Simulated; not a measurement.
Q: The mean radii <r> (bohr) of the occupied orbitals of an atom or ion are listed with their occupations. Method: non-relativistic Kohn-Sham, PBEsol, spin-unpolarised, spherical densities, point nucleus; computed with a radial shooting solver on a logarithmic mesh with Libxc functionals.

| orbital | occ. | <r> |
|---|---|---|
| 1s | 2 | 0.01719 |
| 2s | 2 | 0.07209 |
| 2p | 6 | 0.06082 |
| 3s | 2 | 0.1802 |
| 3p | 6 | 0.1711 |
| 3d | 10 | 0.1485 |
| 4s | 2 | 0.3882 |
| 4p | 6 | 0.3887 |
| 4d | 10 | 0.3875 |
| 4f | 14 | 0.3806 |
| 5s | 2 | 0.8207 |
| 5p | 6 | 0.8626 |
| 5d | 10 | 0.9850 |
| 6s | 2 | 1.878 |
| 6p | 6 | 2.143 |
| 7s | 2 | 5.197 |

Name the element and its charge.

A: Z = 88, radium, charge 0: Ra in [Rn] 7s2. The 1s radius gives Z: for a bare nucleus <r> = 1.5/Z, 0.01705 bohr for Z = 88, and screening makes it slightly larger (0.01719 here). The occupations add up to 88, and the charge is Z minus that.

The calculation behind this needed 3.7 s (wall time) on one thread (processor not recorded).
